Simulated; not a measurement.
Isoelectronic series with 57 electrons, each ion in its NIST ground configuration. All-electron calculation, scalar-relativistic Kohn-Sham, PBE, spin-unpolarised, spherical densities, finite nucleus; Fermi nuclear charge, rms radius of each element as measured or else 0.836 A^(1/3) + 0.57 fm. Program: a radial shooting solver on a logarithmic mesh with Libxc functionals. Total energies (hartree) and mean radii <r> (bohr):

| ion | configuration | E (hartree) | 4d | 4p | 4s |
|---|---|---|---|---|---|
| La | [Xe] 5d1 6s2 | -8492.9117 | 0.7675 | 0.6931 | 0.6542 |
| Tb8+ | [Kr] 4d10 4f7 5s2 5p2 | -11690.3126 | 0.6158 | 0.5707 | 0.5398 |
| Tl24+ | [Kr] 4d10 4f11 | -19993.4924 | 0.4225 | 0.4081 | 0.3857 |
| Ac32+ | [Kr] 4d10 4f11 | -25188.3023 | 0.3612 | 0.3527 | 0.3315 |
| Bk40+ | [Kr] 4d10 4f11 | -31170.2676 | 0.3152 | 0.3095 | 0.2880 |

Estimate the row of Ta16+ ([Kr] 4d10 4f11).

Answer. E (hartree) -15510.8335; 4d 0.5076; 4p 0.4808; 4s 0.4547.

Run times: 6 timed runs behind this took 0.14 to 0.17 s of wall time each (median 0.15 s), on one thread (processor not recorded).
